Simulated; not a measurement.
The numbers below are computed, except where a source is named.
Species: the nobelium ion No5+. Configuration: [Rn] 5f11. Level of theory: scalar-relativistic Kohn-Sham, PBE, spin-unpolarised, spherical densities, finite nucleus; Fermi nuclear charge, rms radius 5.9 fm (estimated from 0.836 A^(1/3) + 0.57 fm) (a radial shooting solver on a logarithmic mesh with Libxc functionals).

Unscreened Slater integrals over Kohn-Sham orbitals (cm^-1).

\begin{tabular}{lr}
integral & value \\ \hline
F0(5f,5f) & 210110 \\
F2(5f,5f) & 105900 \\
F4(5f,5f) & 69805 \\
F6(5f,5f) & 51516 \\
F0(5f,6p) & 159310 \\
F2(5f,6p) & 68189 \\
G2(5f,6p) & 39414 \\
G4(5f,6p) & 30142 \\
F0(5f,6s) & 183860 \\
G3(5f,6s) & 53787 \\
F0(5f,5d) & 236950 \\
F2(5f,5d) & 116770 \\
F4(5f,5d) & 76719 \\
G1(5f,5d) & 142300 \\
G3(5f,5d) & 88630 \\
G5(5f,5d) & 63547 \\
F0(6p,6p) & 138670 \\
F2(6p,6p) & 76474 \\
F0(6p,6s) & 151030 \\
G1(6p,6s) & 92789 \\
F0(6p,5d) & 168390 \\
F2(6p,5d) & 56726 \\
G1(6p,5d) & 15872 \\
G3(6p,5d) & 15448 \\
F0(6s,6s) & 169540 \\
F0(6s,5d) & 198800 \\
G2(6s,5d) & 34500 \\
F0(5d,5d) & 277360 \\
F2(5d,5d) & 146620 \\
F4(5d,5d) & 100230 \\
\end{tabular}

Derived for the open shells (J is the average intra-shell exchange parameter used in DFT+U). 5f: F4/F2 = 0.659, F6/F2 = 0.486, J = (286 F2 + 195 F4 + 250 F6)/6435 = 8823 cm^-1.

Run time: the run behind this took 0.13 s of wall time on one thread (processor not recorded).
